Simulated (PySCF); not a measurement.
C5H7N2Si (doublet state).
Geometry (GFN2-xTB, Å), atoms numbered from 1 in this order:
```xyz
15
C5H7N2Si angstrom
Si     2.5171    0.4976    0.0718
C      1.3056   -0.8913    0.5868
C     -0.0398   -0.4141    0.1938
C     -0.8413    0.3645    1.0317
N     -2.0125    0.8457    0.6586
C     -2.4108    0.5612   -0.5695
N     -1.7478   -0.1635   -1.4544
C     -0.5778   -0.6421   -1.0747
H      2.5601    0.6860   -1.3721
H      2.2830    1.7287    0.8144
H      1.5474   -1.8229    0.0757
H      1.3547   -1.0654    1.6613
H     -0.5284    0.6035    2.0419
H     -3.3691    0.9562   -0.8786
H     -0.0448   -1.2361   -1.8086
```

The hyperfine couplings belong to this conformer and change with its torsions.

The species is `[SiH2]CC1=CN=CN=C1` [radical].

Method: UKS B3LYP, pcH-1 on C H N Si, non-relativistic, mean-field spin-orbit, GIAO (PySCF 2.14.0). The structure is a single GFN2-xTB conformer in the gas phase; no vibrational or solvent corrections. A GFN2-xTB geometry isn't a minimum of the functional, and hyperfine couplings can be far from their values at a DFT geometry, by a factor of two or more for some ions and for spin on atoms past the first row. The SCF solution wasn't tested for stability.

(1) Where do the isotropic ENDOR lines of N5/N7, H14, H13/H15 and H11/H12 fall at 333.0 mT, to first order?

(2) Which pairs are centred on the nuclear Larmor frequency, and which on half the coupling?

Results:

(1) ν± = |νn ± a/2|, one line for each electron-spin manifold; νn = |g_N| × 7.62259 MHz/T × B.

```json
{"nuclei": "N5/N7", "isotope": "14N", "g_N": "0.4038", "νn (MHz)": "1.02", "a_iso (MHz)": "-0.79", "lower line (MHz)": "0.63", "upper line (MHz)": "1.42"}
{"nuclei": "H14", "isotope": "1H", "g_N": "5.5857", "νn (MHz)": "14.18", "a_iso (MHz)": "-2.56", "lower line (MHz)": "12.90", "upper line (MHz)": "15.46"}
{"nuclei": "H13/H15", "isotope": "1H", "g_N": "5.5857", "νn (MHz)": "14.18", "a_iso (MHz)": "-2.34", "lower line (MHz)": "13.01", "upper line (MHz)": "15.35"}
{"nuclei": "H11/H12", "isotope": "1H", "g_N": "5.5857", "νn (MHz)": "14.18", "a_iso (MHz)": "0.73", "lower line (MHz)": "13.81", "upper line (MHz)": "14.54"}
```

(2) Centred on νn, since |a| < 2νn: N5/N7, H14, H13/H15 and H11/H12. No pair has |a| > 2νn.

Couplings of abundant isotopes left out: H9/H10 (28.0 MHz).

Means are taken over nuclei equivalent by connectivity, which assumes that they swap fast.

The PySCF run behind this (15 atoms in its input) took 2.2 min of wall time on one thread of Arm Neoverse N1, with a peak memory of 0.98 GiB. The host was shared, so the time is rough.
